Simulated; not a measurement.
Values are calculated unless marked as measured or tabulated.
All-electron atom: Cf10+ in [Xe] 4f14 5d10 5f(5/2: 4, 7/2: 0) 6s1 6p(1/2: 2, 3/2: 3) (not the ground configuration).

Level of theory: Dirac Kohn-Sham, BLYP, spin-unpolarised, spherical densities, finite nucleus; Fermi nuclear charge, rms radius 5.84 fm (estimated from 0.836 A^(1/3) + 0.57 fm) (a radial shooting solver on a logarithmic mesh with Libxc functionals).

Energy parts (eV):
part                       energy
total                  -899325.89
kinetic                1141781.92
electron-nucleus      -2343746.37
Hartree                 317164.92
exchange-correlation    -14526.36

Orbitals (lengths in bohr, moments of r in powers of bohr):
orbital  occ.  eigenvalue (eV)   <1/r>  small-component weight
1s1/2       2        -135288.9   137.8                1.48e-01
2s1/2       2        -26033.88   35.37                3.53e-02
2p1/2       2        -25201.38   35.41                3.55e-02
2p3/2       4        -19934.77   24.53                2.92e-02
3s1/2       2        -6831.728   12.77                1.22e-02
3p1/2       2        -6443.345   12.70                1.22e-02
3p3/2       4        -5209.844   9.809                1.03e-02
3d3/2       4        -4594.600   9.713                1.02e-02
3d5/2       6        -4353.970   9.171                9.79e-03
4s1/2       2        -1929.147   5.484                4.55e-03
4p1/2       2        -1749.056   5.380                4.46e-03
4p3/2       4        -1416.922   4.389                3.74e-03
4d3/2       4        -1131.020   4.216                3.52e-03
4d5/2       6        -1071.375   4.025                3.35e-03
4f5/2       6        -694.9571   3.783                3.01e-03
4f7/2       8        -678.5828   3.711                2.94e-03
5s1/2       2        -569.4290   2.493                1.57e-03
5p1/2       2        -495.4616   2.386                1.48e-03
5p3/2       4        -409.3455   2.016                1.22e-03
5d3/2       4        -299.4881   1.816                1.02e-03
5d5/2       6        -286.1873   1.744                9.71e-04
5f5/2       4        -161.5891   1.380                6.41e-04
5f7/2       0        -159.1642   1.357                6.24e-04
6s1/2       1        -203.5929   1.160                4.90e-04
6p1/2       2        -177.4781   1.080                4.36e-04
6p3/2       3        -156.5326  0.9427                3.64e-04

The highest occupied level is 6p3/2 at -156.53 eV. The configuration is held as typed, so some empty levels lie below it. The density falls to 0.001 e/bohr^3 at r = 2.69 bohr.

Timing: the run behind this took 0.16 s (wall time) on one thread (processor not recorded).
